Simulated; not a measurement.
Results of a calculation; reference values are marked as such.
Kinetic energies: the exact non-interacting value of the Kohn-Sham orbitals and orbital-free approximations, in hartree. Species: Cl2+ [Ne] 3s2 3p3; Mc [Rn] 5f14 6d10 7s2 7p3. Code: a radial shooting solver on a logarithmic mesh with Libxc functionals. Model: non-relativistic Kohn-Sham, r2SCAN, spin-polarised, spherical densities, point nucleus; meta-GGA in the generalised Kohn-Sham scheme. Every spin shell is full or empty, so the densities are truly spherical. Functionals are evaluated on that one density, not self-consistently.

functional         Cl2+       Mc
exact           458.293  43583.2
Thomas-Fermi     425.56    41797
TF + vW/9        456.06    43314
TF + vW/5        480.47    44528
LC94             459.26    43601
APBEK            459.82    43606
revAPBEK         461.43    43655
Thakkar          458.19    43204
Pearson          451.56    43263
PG1              570.16    48290
DePristo-Kress   458.81    43496
Ernzerhof        458.88    43389

Of two timed runs behind this, the shorter took 0.19 s of wall time and the longer 0.52 s, on one thread (processor not recorded).
